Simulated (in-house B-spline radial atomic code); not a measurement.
# Pu+: [Xe] 4f14 5d10 5f6 6s1 6p6 7s2 (with a hole in an inner shell)

Computed with a B-spline radial code for spherical atoms: Dirac-Hartree-Fock, average of configuration, Fermi nucleus of rms radius 5.8948 fm.

Z_r = [3n² - l(l+1)]/(2<r>); Z_e = n√(-2ε); the last column is Slater's effective charge. Values are occupation-weighted means over j. An effective charge above Z reflects the relativistic contraction of the inner shells.

```csv
shell,electrons,ε (eV),<r> (bohr),Z_r,Z_e,Slater
1s,2,-122700,0.01323,113.41,94.96,93.70
2s,2,-23306,0.05468,109.74,82.78,89.85
2p,6,-19621,0.05117,97.71,75.95,89.85
3s,2,-6018,0.1424,94.83,63.09,82.75
3p,6,-4970.3,0.1462,85.51,57.34,82.75
3d,10,-3918.8,0.1348,77.91,50.91,72.85
4s,2,-1606.4,0.3089,77.69,43.46,66.25
4p,6,-1254.3,0.3308,69.54,38.41,66.25
4d,10,-857.77,0.3452,60.83,31.76,54.85
4f,14,-463.84,0.3403,52.90,23.36,43.45
5s,2,-382.04,0.6451,58.13,26.50,36.35
5p,6,-268.21,0.719,50.76,22.20,36.35
5d,10,-133.39,0.8469,40.74,15.66,22.85
6s,1,-70.911,1.443,37.43,13.70,11.50
6p,6,-38.33,1.747,30.35,10.07,11.50
5f,6,-18.923,1.302,24.20,5.90,14.25
7s,2,-11.702,3.76,19.55,6.49,3.70
```

The least bound orbital is 7s1/2 at -11.7 eV, and it is also the most diffuse (<r> = 3.76 bohr). The part-filled 6s shell lies below the filled 7s shell in orbital energy.

Spin-orbit splittings of the orbital energies (j = l + 1/2 above j = l - 1/2 when positive): 2p 4266 eV, 3p 998.3 eV, 3d 198.6 eV, 4p 266.4 eV, 4d 48.99 eV, 4f 12.84 eV, 5p 64.25 eV, 5d 9.843 eV, 6p 11.15 eV, 5f 1.056 eV.

For the 1s electron the small component carries 13.4 % of the norm, the zero-frequency Breit interaction raises the level by 551 eV, self-energy by 382.3 eV, and vacuum polarisation lowers it by 98.31 eV.

Time and hardware: the calculation behind this took 1.6 s on one thread (processor not recorded).
